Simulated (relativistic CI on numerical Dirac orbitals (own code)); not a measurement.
Method of calculation: Dirac-Coulomb-Breit CI, KLI orbitals optimised for each configuration, a model potential for QED, unscaled Slater integrals (own radial code, finite nucleus).

The strongest absorption lines from the ground level of an ion, among the configurations computed and to levels below about 16600 eV (vacuum wavelength in nm, gf): 0.09960 (0.039), 0.10359 (0.072), 0.13217 (0.083), 0.14729 (0.27), 0.20248 (9.5e-05), 0.37570 (9.7e-05), 0.46241 (1.1), 4.3260 (0.04).

Which ion is it?
A. Pa LXXX
B. Bh XCVIII
C. Bh XCIV
D. Bh XCVI

D. Bh XCVI has 12 electrons and the ground level 3s2 1S_0; the strongest line goes to 3s 3p 1P°_1. The pattern of lines fixes the number of electrons, and along that sequence the line energies rise steadily with the charge (about as its square where n changes within one kind of shell, about linearly where n is kept but much faster in heavy ions where fine structure, which grows about as Z⁴, sets the gap, and irregularly where shells cross), which fixes Z. Configurations outside the model, such as inner-shell arrays, can give stronger lines. At this charge energies of transitions that change n are usually good to better than 1 %, and those within a shell (Δn = 0) to a few per cent.

LS names give the leading component of a level, which can be under half, so a name can repeat, a term be missing and a line seem to break the LS rules.

The run behind this took 0.74 s on one thread (processor not recorded).
